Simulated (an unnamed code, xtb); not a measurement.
Relative energy of two isomers of C4H13BN2

We compare I, `CCCNB(C)N`, a singlet, with II, `CB(N)NC(C)C`, a singlet. Both are isolated molecules in the gas phase, relaxed with B3LYP/def2-SVP, each in the lowest conformer that the search found.

Problem. Estimate which is lower in electronic energy at CCSD(T)/def2-SVP + ΔMP2/def2-TZVPP, and by roughly how much.

Solution. The CCSD(T)/def2-SVP + ΔMP2/def2-TZVPP calculation puts structure II lower, by 11.0 kJ/mol.

Level by level:

```tsv
level	geometry	E(II) − E(I) (kJ/mol)	departure from the last row (kJ/mol)	job, with rough time for the two
GFN2-xTB	GFN2-xTB	−10.2	+0.8	optimisation
HF/STO-3G	GFN2-xTB	−7.0	+4.1	single point, 0.44 s
r2SCAN-D4/def2-SVP	GFN2-xTB	−8.5	+2.5	single point, 4.5 s
B3LYP/def2-SVP	B3LYP/def2-SVP	−6.8	+4.3	optimisation, 2.6 min
HF/def2-SVP	B3LYP/def2-SVP	−6.8	+4.2	part of the CCSD(T) run
MP2/def2-SVP	B3LYP/def2-SVP	−11.6	−0.6	part of the CCSD(T) run
CCSD(T)/def2-SVP	B3LYP/def2-SVP	−10.9	+0.2	single point
CCSD(T)/def2-SVP + ΔMP2/def2-TZVPP	B3LYP/def2-SVP	−11.0		single point, 2.4 min
```

As drawn, both hold the same kinds of bond in the same numbers. Structure I has 2 methyl groups, II 3.

The levels shown agree on the order. The largest departure from CCSD(T)/def2-SVP + ΔMP2/def2-TZVPP is that of B3LYP/def2-SVP, 4.3 kJ/mol. A small imaginary or near-zero mode remains, so no thermal terms are given. The last row adds to CCSD(T) the change of the MP2 difference between the two basis sets, here −0.2 kJ/mol.

The correlated steps freeze 7 core orbitals. Programs: unnamed code, xtb 6.7.1; the last row on 4 threads of Arm Neoverse V1 on a shared host.
